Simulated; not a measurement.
```yaml
crystal:
  periodic: [false, false, false]
  atoms:
    - {symbol: C, position_ang: [-4.745493, 1.189398, 0.365333]}
    - {symbol: C, position_ang: [-4.324811, 0.639820, -0.862637]}
    - {symbol: C, position_ang: [-3.161829, -0.120010, -0.922955]}
    - {symbol: C, position_ang: [-2.402433, -0.354122, 0.241883]}
    - {symbol: C, position_ang: [-1.136196, -1.157865, 0.177039]}
    - {symbol: C, position_ang: [0.017112, -0.288950, -0.328459]}
    - {symbol: O, position_ang: [1.206793, -1.094445, -0.284966]}
    - {symbol: C, position_ang: [2.419345, -0.564713, -0.262223]}
    - {symbol: C, position_ang: [3.478273, -1.491902, -0.021913]}
    - {symbol: C, position_ang: [4.784971, -1.042680, 0.001298]}
    - {symbol: C, position_ang: [5.061210, 0.323803, -0.208934]}
    - {symbol: C, position_ang: [4.009994, 1.239034, -0.451678]}
    - {symbol: C, position_ang: [2.693252, 0.812829, -0.480814]}
    - {symbol: C, position_ang: [-2.831090, 0.209696, 1.467252]}
    - {symbol: C, position_ang: [-3.994839, 0.970674, 1.529062]}
    - {symbol: H, position_ang: [-5.660329, 1.786877, 0.408499]}
    - {symbol: H, position_ang: [-4.920038, 0.804848, -1.764710]}
    - {symbol: H, position_ang: [-2.846364, -0.560223, -1.874637]}
    - {symbol: H, position_ang: [-1.245754, -2.020981, -0.499815]}
    - {symbol: H, position_ang: [-0.870169, -1.541566, 1.174258]}
    - {symbol: H, position_ang: [0.151905, 0.608528, 0.299677]}
    - {symbol: H, position_ang: [-0.152541, 0.026266, -1.372375]}
    - {symbol: H, position_ang: [3.216972, -2.540684, 0.138046]}
    - {symbol: H, position_ang: [5.602132, -1.744726, 0.185448]}
    - {symbol: H, position_ang: [6.094504, 0.680670, -0.189331]}
    - {symbol: H, position_ang: [4.241018, 2.292422, -0.629959]}
    - {symbol: H, position_ang: [1.888998, 1.520494, -0.690287]}
    - {symbol: H, position_ang: [-2.248617, 0.026266, 2.375912]}
    - {symbol: H, position_ang: [-4.325987, 1.391271, 2.482003]}
basis:
  gaussian: {orbitals: def2-TZVP, initial_orbitals: start.molden}
total_charge: 1
magnetization: {spin_polarized: true, initial_magnetization: 1}
hamiltonian: {xc: pbe0, dispersion: d4}
scf: {omitted_lower_state_checks: [starts]}
output: {orbitals: {seedname: orbitals}}
```

The file start.molden holds the orbitals of an earlier run on this structure, at another level or in another basis.

```sh
$ dft run in.yaml --threads 4 --pin off --events-out ev --progress --plain --max-ram 6963MiB
```

Does this run fit into the memory that it is given?

No. It has 549 basis functions, and the program plans for 9 GiB where 7 GiB are given.

Run time: the PBE0-D4/def2-TZVP single point behind this (29 atoms in its input) lasted 24 s of wall time on 4 threads of Intel Xeon at 2.5 GHz. The host was shared, so the time is rough. The program was a development build.
